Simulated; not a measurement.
Results of a calculation; reference values are marked as such.
The berkelium ion Bk78+, configuration [Ar] 3d1.

Level of theory: scalar-relativistic Kohn-Sham, PBE, spin-unpolarised, spherical densities, point nucleus (a radial shooting solver on a logarithmic mesh with Libxc functionals).

Energy parts (eV):
part                       energy
total                  -667183.31
kinetic                 843008.16
electron-nucleus      -1564341.17
Hartree                  61317.68
exchange-correlation     -7167.98

Orbitals (lengths in bohr, moments of r in powers of bohr; r(90%) holds 90 % of the orbital's charge):
| orbital | occ. | eigenvalue (eV) | r(90%) | <1/r> |
|---|---|---|---|---|
| 1s | 2 | -139266.1 | 0.0234 | 136.2 |
| 2s | 2 | -31987.66 | 0.0820 | 32.30 |
| 2p | 6 | -27276.55 | 0.0810 | 26.04 |
| 3s | 2 | -12451.97 | 0.190 | 12.51 |
| 3p | 6 | -11113.01 | 0.197 | 10.76 |
| 3d | 1 | -10232.09 | 0.181 | 9.926 |

The highest occupied level is 3d at -10232.1 eV. For comparison, the ionisation energy in NIST's Atomic Spectra Database is 10480 eV (theoretical). In exact Kohn-Sham theory the highest level is minus the ionisation energy, but local and semilocal functionals leave it too shallow, through self-interaction and a potential that decays too fast; potentials with the right tail come closer. The density falls to 0.001 e/bohr^3 at r = 0.44 bohr. Summed over all electrons, <r^2> = 0.2025 bohr^2, which gives a Langevin (diamagnetic) susceptibility term of -0.16 x 10^-6 cm^3/mol.

Beside tabulated values, note that spin-unpolarised runs miss the spin-polarisation part of the exchange energy of open shells, and scalar-relativistic runs lack spin-orbit coupling.

Cost: the calculation behind this needed 0.07 s (wall time) on one thread (processor not recorded).
